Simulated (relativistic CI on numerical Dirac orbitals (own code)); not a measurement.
# Es⁴⁺ (5f9) in a crystal field

Calculated by Dirac-Coulomb-Breit CI, separate exchange-only KLI orbitals for each configuration, model QED (radiative potential, 1s self-energy scaled to tabulated hydrogen-like ionisation energies), one configuration in a parametric crystal field, unscaled Slater integrals (own radial code).

Field parameters in Wybourne normalisation; cubic f-shell fields have B⁴₄ = √(5/14) B⁴₀ and B⁶₄ = −√(7/2) B⁶₀. The field is a parameter set, without covalency.

S and J are read from ⟨S²⟩ = S(S + 1) and ⟨J²⟩ = J(J + 1) of each level; they are not fictitious spins.

C2v, B20 = 710, B22 = 630, B40 = 1640, B42 = -1110, B44 = -2290, B60 = 540, B62 = -1370, B64 = 1170, B66 = 1040 cm⁻¹, the lowest 10 levels:

| E (cm⁻¹) | Degeneracy | S | J |
| --- | --- | --- | --- |
| 0.0 | 2 | 2.26 | 7.49 |
| 8.0 | 2 | 2.26 | 7.49 |
| 121 | 2 | 2.25 | 7.49 |
| 327 | 2 | 2.25 | 7.49 |
| 581 | 2 | 2.25 | 7.49 |
| 656 | 2 | 2.25 | 7.49 |
| 736 | 2 | 2.25 | 7.49 |
| 1074 | 2 | 2.25 | 7.49 |
| 8973 | 2 | 2.29 | 6.10 |
| 9060 | 2 | 2.29 | 6.09 |

Principal g values of the ground doublet: 5.41, 6.28, 6.89.

Oh, B40 = -4040, B60 = -1770 cm⁻¹, the lowest 10 levels:

```json
{"E (cm⁻¹)": "0.0", "Degeneracy": "4", "Irrep": "Γ8", "S": "2.26", "J": "7.48"}
{"E (cm⁻¹)": "191", "Degeneracy": "4", "Irrep": "Γ8", "S": "2.26", "J": "7.49"}
{"E (cm⁻¹)": "702", "Degeneracy": "2", "Irrep": "Γ7", "S": "2.23", "J": "7.48"}
{"E (cm⁻¹)": "967", "Degeneracy": "4", "Irrep": "Γ8", "S": "2.25", "J": "7.49"}
{"E (cm⁻¹)": "1070", "Degeneracy": "2", "Irrep": "Γ6", "S": "2.25", "J": "7.49"}
{"E (cm⁻¹)": "8622", "Degeneracy": "2", "Irrep": "Γ7", "S": "2.28", "J": "5.99"}
{"E (cm⁻¹)": "8916", "Degeneracy": "4", "Irrep": "Γ8", "S": "2.29", "J": "6.10"}
{"E (cm⁻¹)": "9334", "Degeneracy": "4", "Irrep": "Γ8", "S": "2.19", "J": "5.78"}
{"E (cm⁻¹)": "9428", "Degeneracy": "2", "Irrep": "Γ6", "S": "2.34", "J": "6.36"}
{"E (cm⁻¹)": "9788", "Degeneracy": "2", "Irrep": "Γ7", "S": "2.33", "J": "6.32"}
```

The next free-ion level lies 9057 cm⁻¹ above the lowest; the field splits the ground level into components whose J stays near 15/2 as long as their spread is small against that gap.

Levels of this model without a field, named by their leading LS term: 6H°_15/2 0, 6H°_13/2 9057, 6F°_11/2 9442, 4F°_9/2 9706, 6H°_11/2 14020, 6H°_9/2 15758, 6F°_7/2 17016, 6F°_3/2 17200 cm⁻¹.
